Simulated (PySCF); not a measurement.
## Peak assignment

Atoms are numbered as in `[PH2:1][SiH:2]([PH2:3])[c:4]1[cH:5][cH:6][cH:7][o:8]1` (H(Xn): hydrogen on atom n).

All values are calculated (PySCF): geometry: GFN2-xTB, shieldings: GIAO PBE0/pcSseg-1. No solvent, relativity neglected, one averaged value for each set of equivalent atoms, one computed conformer.

Scale: $^{13}$C, $^{1}$H against TMS (reference shieldings calculated alike).

Q: Assign these signals to the numbered atoms. $^{13}$C{$^{1}$H} NMR (computed): δ 154.7 (C), 153.6 (CH), 129.2 (CH), 117.8 (CH).

A: 
| δ (ppm) | atoms | environment | reason |
| --- | --- | --- | --- |
| 154.7 | C4 | substituted aromatic carbon next to the ring oxygen | – |
| 153.6 | C7 | aromatic CH next to the ring oxygen | – |
| 129.2 | C5 | aromatic CH | the aromatic region |
| 117.8 | C6 | aromatic CH | – |

C4 and C7 lie closer than the usual error of such a calculation, so a measured spectrum could show them in the other order.

Q: Assign these signals to the numbered atoms. $^{1}$H NMR (400 MHz, computed): δ 7.81 (m, 1H), 7.24 (m, 1H), 6.76 (m, 1H), 5.35 (m, 1H), 1.34 (m, 4H).

A: 
7.81 → H(C7), hydrogen on an aromatic CH next to the ring oxygen: it sits in the deshielding region of the aromatic ring current
7.24 → H(C5), hydrogen on an aromatic CH: aromatic region
6.76 → H(C6), hydrogen on an aromatic CH
5.35 → H(Si2), hydrogen on a silicon bonded to C, 2 P
1.34 → H(P1)/H(P3), hydrogen on a phosphorus bonded to Si

Splittings by $^{31}$P in the carbon and heteronuclear signals aren't shown, as no couplings were computed. Shifts are as computed. Against solution values, carbons near 30 ppm lie about +3 ppm off and those near 130 ppm about +5 ppm (rms about the fit 2.1 ppm; single classes can miss by 10 ppm). Of 1328 compounds with measured shifts, 309 miss one by over three times the rms of a fit or turn the order of signals round; such compounds aren't used in these exercises. Signals without a measured value on file couldn't be tested in this way; 1H shifts scatter by 0.2 ppm about their fit, and single ones miss by 0.5 ppm. No couplings were computed; multiplicities are counted from neighbouring protons, with m where these are inequivalent, close in shift, in a saturated or five-membered ring or joined by F or P, and br s for small geminal =CH2 splittings.

Cost: the PBE0/pcSseg-1 NMR shielding run behind this (16 atoms in its input) took 31 s of wall time on one thread of Arm Neoverse V1, with a peak memory of 1 GiB. The host was shared with other jobs, which can slow a run.
